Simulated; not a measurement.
All-electron atom: Kr4+ in [Ar] 3d9 4s2 4p3 (not the ground configuration).

All-electron calculation, scalar-relativistic Kohn-Sham, LDA (Slater exchange, Perdew-Wang correlation), spin-polarised, spherical densities, finite nucleus; open shells are filled with parallel spins first; Fermi nuclear charge, rms radius 4.1884 fm. Program: a radial shooting solver on a logarithmic mesh with Libxc functionals.

Energy parts (eV):
part                       energy
total                  -75622.081
kinetic                 77335.666
electron-nucleus      -180289.210
Hartree                 29795.699
exchange-correlation    -2464.236

Orbitals (lengths in bohr, moments of r in powers of bohr; r(max) is where P^2 peaks):
orbital  occ.  eigenvalue (eV)   r(max)
1s up       1        -14211.85  0.02712
1s down     1        -14211.44  0.02712
2s up       1        -1939.602   0.1545
2s down     1        -1938.140   0.1545
2p up       3        -1725.443   0.1234
2p down     3        -1724.158   0.1234
3s up       1        -335.5088   0.4653
3s down     1        -333.3578   0.4656
3p up       3        -267.1476   0.4603
3p down     3        -264.9540   0.4607
3d up       5        -153.9375   0.4040
3d down     4        -151.5759   0.4045
4s up       1         -78.5125    1.248
4s down     1         -74.8268    1.245
4p up       3         -61.2677    1.366
4p down     0         -57.7001    1.368
4d up       0         -36.5374    1.708
4d down     0         -33.6749    1.755
4f up       0         -18.0408    2.584
4f down     0         -16.7591    2.878
5s up       0         -29.9433    2.824
5s down     0         -28.8175    2.893
5p up       0         -24.5218    3.177
5p down     0         -23.6620    3.270

The highest occupied level is 4p up at -61.268 eV. Summed over all electrons, <r^2> = 18.40 bohr^2, which gives a Langevin (diamagnetic) susceptibility term of -14.6 x 10^-6 cm^3/mol.

Run time: the calculation behind this needed 0.18 s of wall time on one thread (processor not recorded).
